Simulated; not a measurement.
# Worked example: the interaction energy

The pair of Li⁺ (SMILES [Li+], atom 1) and C2H6O (SMILES CCO, atoms 2–10), both closed shells, in one local arrangement (a lower one may exist), relaxed at PBE0-D4/def2-TZVP:

```
10
angstrom
Li -0.0465 -0.1674 -2.9194
C 0.1016 -0.4072 1.1128
C 0.3141 0.4736 -0.0853
O -0.5335 0.0669 -1.2037
H 0.7601 -0.0831 1.9211
H 0.3252 -1.4515 0.8892
H -0.9245 -0.3339 1.4836
H 1.3377 0.4028 -0.4582
H 0.0997 1.5219 0.1319
H -1.4338 -0.0222 -0.8718
```

Both fragments are computed in the basis of the whole pair.

Computed with an electronic-structure code (basis: def2-TZVPPD and def2-QZVPPD); correlated methods freeze the cores. The outer core shell of Li, Na, Mg and K is correlated.

Energies in eV:

| quantity | pair | first fragment | second fragment |
| --- | --- | --- | --- |
| Hartree–Fock, triple zeta (X = 3) | -4393.28281 | -196.91189 | -4194.56502 |
| Hartree–Fock, quadruple zeta (X = 4) | -4393.48957 | -196.91260 | -4194.75048 |
| MP2 correlation, X = 3 | -17.16381 | -0.82060 | -16.45438 |
| MP2 correlation, X = 4 | -18.26092 | -0.82215 | -17.53572 |
| CCSD(T) correlation, X = 3 | -18.68446 | -0.93827 | -17.85864 |

Problem. Work out the interaction energy at the basis limit: extrapolate Hartree–Fock as E(X) = E∞ + A exp(−7.88 √X) and the MP2 correlation as E(X) = E∞ + B X^−2.97 (the exponents that Neese and Valeev fitted for def2-TZVPP and QZVPP, reused here for the diffuse sets), then add CCSD(T) − MP2 in triple zeta.

Solution. Each step is linear, so take the differences first (pair − first fragment − second fragment): Hartree–Fock -1.80590 (X = 3) and -1.82649 (X = 4); MP2 correlation 0.11117 and 0.09695; CCSD(T) correlation 0.11245.
Two points give E∞ = E(4) + w [E(4) − E(3)], with w = 1/(exp(7.88 (2 − √3)) − 1) = 0.1377 for Hartree–Fock and w = 1/((4/3)^2.97 − 1) = 0.7407 for the correlation.
Hartree–Fock: -1.82649 + 0.1377 × (-0.02059) = -1.8293 eV.
MP2 correlation: 0.09695 + 0.7407 × (-0.01422) = 0.0864 eV.
CCSD(T) − MP2: 0.11245 − 0.11117 = 0.0013 eV.
Sum: -1.8293 + 0.0864 + 0.0013 = -1.7416 eV, or -40.16 kcal/mol. Plain CCSD(T) in triple zeta gives -1.6935 eV, so the larger basis shifts the result by -0.0481 eV.

T1 diagnostic: at most 0.011.

For scale, one of the runs: CCSD(T)/def2-TZVPPD, 238 basis functions, launched by `dft run in.yaml --threads 4 --pin off --events-out ev --progress --plain --max-ram 9574MiB`. Hardware: 4 CPU threads of an Intel Xeon Platinum 8488C, shared host. Wall time 37 s; peak host memory 4.8 GiB.
